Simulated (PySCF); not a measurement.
All of these have the formula C4H7O2P. Computed with PySCF 2.14.0, density-fitted response routines, TDDFT CAM-B3LYP/def2-SVPD, vertical, gas phase, core orbitals frozen in the response. Geometries: GFN2-xTB; one conformer of each isolated species. Triplets are in the Tamm–Dancoff approximation. 'Strongest' means the level of largest summed f among the lowest 8 singlets; it needn't be the same kind of state in each.

Question: Rank by computed lowest singlet excitation energy, lowest first.
A. `C#C[P@](=O)(O)CC`
B. `COC1=C(C)[P@@H]1=O`
C. `COCCP=C=O`
D. `CO/C=P/C(C)=O`
E. `C=CPC(=O)OC`

Answer: C (3.15 eV), D (3.37 eV), E (5.33 eV), B (5.96 eV), A (6.15 eV).

```
            SMILES  S1 (eV)  strongest (eV)  gap (eV)  f (strongest)  T1 (eV)    S1 mainly
         COCCP=C=O     3.15            6.43      7.39           0.21     2.81    H→L (97%)
     CO/C=P/C(C)=O     3.37            4.32      7.07           0.24     2.31  H-1→L (91%)
       C=CPC(=O)OC     5.33            6.02      8.92           0.22     4.12  H→L+1 (57%)
COC1=C(C)[P@@H]1=O     5.96            6.28      9.66           0.08     4.63  H-1→L (59%)
  C#C[P@](=O)(O)CC     6.15            7.63     10.33           0.05     5.08  H-1→L (24%)
```

H and L stand for HOMO and LUMO.

- `COCCP=C=O`: Löwdin shares by element: HOMO phosphorus 46%, carbon 32% or more, oxygen 17% or more; LUMO carbon 41% or more, phosphorus 24%, oxygen 20% or more.
- `CO/C=P/C(C)=O`: Löwdin shares by element: HOMO phosphorus 39%, carbon 30% or more, oxygen 19% or more; LUMO carbon 46% or more, phosphorus 20%, oxygen 11% or more (atoms not listed hold the other 22%).
- `C=CPC(=O)OC`: Löwdin shares by element: HOMO phosphorus 37%, carbon 31% or more, oxygen 15% or more (atoms not listed hold the other 17%); LUMO carbon 63% or more, phosphorus 12% (atoms not listed hold the other 26%).
- `COC1=C(C)[P@@H]1=O`: Löwdin shares by element: HOMO carbon 45% or more, oxygen 31% (atoms not listed hold the other 24%); LUMO carbon 48% or more, phosphorus 18% (atoms not listed hold the other 34%).
- `C#C[P@](=O)(O)CC`: Löwdin shares by element: HOMO oxygen 58% or more, carbon 16% or more, phosphorus 12%; LUMO carbon 53% or more, phosphorus 12%, oxygen 12% or more (atoms not listed hold the other 24%).

Time and hardware: 5 timed runs behind this (TDDFT CAM-B3LYP/def2-SVPD; inputs of 14 atoms) took 27 s to 1.8 min of wall time each (median 74 s), on one thread (processor not recorded).
